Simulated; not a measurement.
Results of a calculation; reference values are marked as such.
Sg3+, configuration [Rn] 5f14 6d2 7p1 (not the ground configuration). Level of theory: Dirac Kohn-Sham, AM05, spin-unpolarised, spherical densities, finite nucleus; open shells fill j = l - 1/2 first; Fermi nuclear charge, rms radius 5.97 fm (estimated from 0.836 A^(1/3) + 0.57 fm) (a radial shooting solver on a logarithmic mesh with Libxc functionals).

Unscreened Slater integrals over Kohn-Sham orbitals (eV). Large and small components are both included. Empty in this configuration: 6d5/2.

F0(7p1/2,7p1/2): 8.4656
F0(7p1/2,6d3/2): 9.7762
G1(7p1/2,6d3/2): 2.9724
F0(7p1/2,5f7/2): 10.806
G4(7p1/2,5f7/2): 0.49060
F0(7p1/2,5f5/2): 10.829
G2(7p1/2,5f5/2): 0.52268
F0(7p1/2,6d5/2): 9.6605
G3(7p1/2,6d5/2): 2.4575
F0(6d3/2,6d3/2): 13.020
F2(6d3/2,6d3/2): 6.9999
F0(6d3/2,5f7/2): 16.076
F2(6d3/2,5f7/2): 5.1112
G3(6d3/2,5f7/2): 1.8787
G5(6d3/2,5f7/2): 1.4627
F0(6d3/2,5f5/2): 16.132
F2(6d3/2,5f5/2): 4.9871
G1(6d3/2,5f5/2): 2.1026
G3(6d3/2,5f5/2): 1.7515
F0(6d3/2,6d5/2): 12.676
F2(6d3/2,6d5/2): 6.8015
G2(6d3/2,6d5/2): 6.7758
G4(6d3/2,6d5/2): 4.5487
F0(5f7/2,5f7/2): 28.240
F2(5f7/2,5f7/2): 14.200
F4(5f7/2,5f7/2): 9.3690
F6(5f7/2,5f7/2): 6.9208
F0(5f7/2,5f5/2): 28.610
F2(5f7/2,5f5/2): 14.385
F4(5f7/2,5f5/2): 9.4945
G2(5f7/2,5f5/2): 14.351
G4(5f7/2,5f5/2): 9.4760
G6(5f7/2,5f5/2): 7.0025
F0(5f7/2,6d5/2): 15.356
F2(5f7/2,6d5/2): 4.6174
F4(5f7/2,6d5/2): 2.3247
G1(5f7/2,6d5/2): 1.8785
G3(5f7/2,6d5/2): 1.5805
G5(5f7/2,6d5/2): 1.2420
F0(5f5/2,5f5/2): 28.996
F2(5f5/2,5f5/2): 14.591
F4(5f5/2,5f5/2): 9.6382
F0(5f5/2,6d5/2): 15.405
F2(5f5/2,6d5/2): 4.4994
F4(5f5/2,6d5/2): 2.2322
G1(5f5/2,6d5/2): 1.7098
G3(5f5/2,6d5/2): 1.4702
G5(5f5/2,6d5/2): 1.1636
F0(6d5/2,6d5/2): 12.364
F2(6d5/2,6d5/2): 6.6548
F4(6d5/2,6d5/2): 4.4654

The run behind this took 0.21 s of wall time on one thread (processor not recorded).
